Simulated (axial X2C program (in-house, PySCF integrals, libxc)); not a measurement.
# Spin–orbit effects along a row: molecules with Na (ions), HF

All values come from calculations with an axial X2C code built on PySCF integrals, spin-free (one-electron X2C) or two-component (2c: spin–orbit coupling with atomic mean-field Coulomb and Gaunt terms, which also bring small scalar terms), in Dyall basis sets with cores contracted in-house; open shells are unrestricted.

Basis sets: At dyall-cv3z, Au dyall-cv3z, Ba dyall-cv3z, Bi dyall-cv3z, Cs dyall-cv3z, Na dyall-cv3z, Na dyall-v3z, Pb dyall-cv3z, Pt dyall-v3z, Tl dyall-cv3z.

```csv
molecule,spin-free state,Re (Å),ωe (cm⁻¹),De (eV),2c state,Re 2c (Å),ωe 2c (cm⁻¹),De 2c (eV)
NaCs⁺,"M_S = 1/2, Λ = 0",4.753,60.8,0.32,Ω = 1/2,4.752,60.9,0.32
NaBa⁺,"M_S = 0, Λ = 0",3.979,111.5,0.52,Ω = 0,3.978,111.5,0.52
NaPt⁺,"M_S = 1, Λ = 2",3.032,127.2,0.52,Ω = 3,3.024,129.8,0.60
NaAu⁺,"M_S = 1/2, Λ = 0",3.121,108.4,0.42,Ω = 1/2,3.116,109.2,0.42
NaTl⁺,"M_S = 1/2, Λ = 0",3.677,90.6,1.01,Ω = 1/2,3.539,91.4,0.55
NaPb⁺,"M_S = 1, Λ = 1",3.480,104.1,0.54,Ω = 0,3.413,102.8,0.40
NaBi⁺,"M_S = 3/2, Λ = 0",3.450,95.2,0.30,Ω = 1/2,3.396,110.3,0.13
NaAt⁺,"M_S = 1/2, Λ = 1",3.233,123.8,0.33,Ω = 3/2,3.252,122.5,0.37
```

Fragments in 2c: Cs+ + Na, Ba+ + Na, Pt + Na+, Au + Na+, Tl + Na+, Pb + Na+, Bi + Na+, At + Na+. Each entry is the lowest single determinant of a limited PBE0 search at one distance. De goes to single-determinant-based atoms at the same level (for ions the charge split of lowest energy) and is withheld (n/a) where an atom does not fit its ground term or J level. Main or longest-lived isotopes. One determinant is a doubtful description, or other states lie close, for NaPt⁺, NaPb⁺, NaBi⁺; these need not be ground states, and all values refer to the states named. With several unpaired electrons the Ω given is that of one determinant, not necessarily of the lowest component. Where the atoms have a lower orbital projection than the molecule, De at mean-field level may be about a tenth of an eV too small. The lowest determinant changes configuration between the Hamiltonians for NaPb⁺, NaBi⁺, so two states are compared there.

Time and hardware: 16 timed runs behind this (inputs of 2 atoms) needed 2.4 to 23 s of wall time each (median 6.4 s), on one thread of various Arm Neoverse and Intel Xeon processors (where recorded). Some hosts were shared, so the times are rough.
